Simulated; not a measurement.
A set of 12 reactions (substitution), with CCSD(T)/CBS values in kJ/mol:

```
                                                                                   reaction     ΔE
                                                    `CC(=O)C1CC1` + NH₃ → `NC1CC1` + `CC=O`   75.0
                                            `C#CCC#N` + `COC(=O)O` → `C#CCOC(=O)OC` + `C#N`   63.2
                                           `N=C[S][SnH3]` + `OCS` → `N=CSCO` + `[SH][SnH3]`  -24.8
                                                    `CCCCCCCC=O` + H–F → `O=CF` + `CCCCCCC`  -10.4
                                    `O[CH2][GeH3]` + `[SiH3]S` → `[SiH3]S[CH2][GeH3]` + H₂O  -60.9
                                       `O=COC=S` + `[NH2][InH2]` → `S=C[NH][InH2]` + `O=CO`  -89.5
                                                           `CC(C)CF` + HI → `CC(I)CF` + CH₄   -6.7
                                                   `FC=C(Cl)Cl` + H–F → `F/C=C(\F)Cl` + HCl   25.8
                                                              `CCSSC` + H–F → `CSSCF` + CH₄   44.3
               `C[SiH2][Si](F)(F)F` + `[SH][Zn][Cl]` → `C[S][Zn][Cl]` + `F[Si](F)(F)[SiH3]`   66.9
`C[S][Al]([CH3])[Cl]` + `[OH][Ga]([OH])[Br]` → `C[O][Ga]([OH])[Br]` + `[CH3][Al]([SH])[Cl]`   41.8
                                     `N=C[S][SnH3]` + `CC(O)F` → `CC(F)OC=N` + `[SH][SnH3]`   -8.8
```

Isolated molecules relaxed with PBE0-D4/def2-TZVP; ΔE leaves out vibrations. CCSD(T)/CBS adds triple-zeta CCSD(T) − MP2 to the extrapolated MP2 energy (def2 sets, frozen cores). This one scheme is used for every species. DFT in def2-TZVPP. B3LYP here is the variant with VWN-RPA as its local correlation; programs differ in this. Elements past krypton have def2 core potentials. For Br, Ga, Ge, I, In, Sn outer-core shells are correlated without core-valence functions, which leaves a few kJ/mol of doubt a bond. Scalar relativity is left out up to krypton. Each species was taken in one conformer, which may not be the lowest.

(1) Give the mean, mean absolute and largest difference (level minus CCSD(T)/CBS, kJ/mol) for: PBE-D4, r2SCAN-D4, ωB97M-V, B2PLYP, PBE, r2SCAN, B3LYP, HF/def2-TZVPP, MP2/def2-TZVPP, SCS-MP2/def2-TZVPP, HF/def2-QZVPP, SCS-MP2/def2-QZVPP, HF/CBS(def2), CCSD/CBS(def2). (Best estimate.)

The largest T1 diagnostic in the set is 0.018, for `S=C[NH][InH2]` (customary mark 0.02).

CCSD(T)/CBS is a level of theory with its own doubt, and the functionals carry their triple-zeta basis error, so these figures describe this set and don't rank the functionals.

Results:

(1) Computed: 
| level | mean | mean absolute | largest |
| --- | --- | --- | --- |
| PBE-D4 | -3.1 | 6.3 | -17.3 |
| r2SCAN-D4 | -4.0 | 7.0 | -19.5 |
| ωB97M-V | -2.9 | 6.5 | -14.3 |
| B2PLYP | -3.5 | 6.6 | -17.8 |
| PBE | -3.7 | 8.8 | -23.4 |
| r2SCAN | -4.2 | 7.5 | -21.7 |
| B3LYP | -5.3 | 10.7 | -26.1 |
| HF/def2-TZVPP | -7.4 | 15.2 | -26.7 |
| MP2/def2-TZVPP | 0.9 | 3.2 | 6.7 |
| SCS-MP2/def2-TZVPP | -1.2 | 2.6 | -8.0 |
| HF/def2-QZVPP | -7.3 | 15.2 | -26.9 |
| SCS-MP2/def2-QZVPP | -0.3 | 1.4 | -4.0 |
| HF/CBS(def2) | -7.3 | 15.2 | -26.9 |
| CCSD/CBS(def2) | -0.3 | 2.2 | 3.9 |

Wall-clock times of runs on species here (2 to 25 atoms): PBE-D4/def2-TZVPP single point (43 runs), 0.2 to 11 s each on 2 to 4 threads, plus one NVIDIA H100 GPU for 3 of the runs; r2SCAN-D4/def2-TZVPP single point (43 runs), 0.45 to 15 s each on 2 to 4 threads, plus one NVIDIA H100 GPU for 3 of the runs; B97M-V/def2-TZVPP single point (38 runs), 0.45 to 21 s each on 2 to 4 threads, plus one NVIDIA H100 GPU for 2 of the runs; wB97M-V/def2-TZVPP single point (43 runs), 0.55 to 27 s each on 2 to 4 threads, plus one NVIDIA H100 GPU for 3 of the runs; PBE0-D4/def2-TZVP relaxation (43 runs), 0.65 to 64 s each on 2 to 4 threads, plus one NVIDIA H100 GPU for 4 of the runs; PBE0-D4/def2-TZVP vibrational analysis (36 runs), 0.8 s to 9.2 min each on 2 to 4 threads, plus one NVIDIA H100 GPU for one of the runs. They ran on various AMD EPYC, Arm Neoverse and Intel Xeon processors (where recorded). Some hosts and some GPUs were shared with other jobs. The program was a development build.
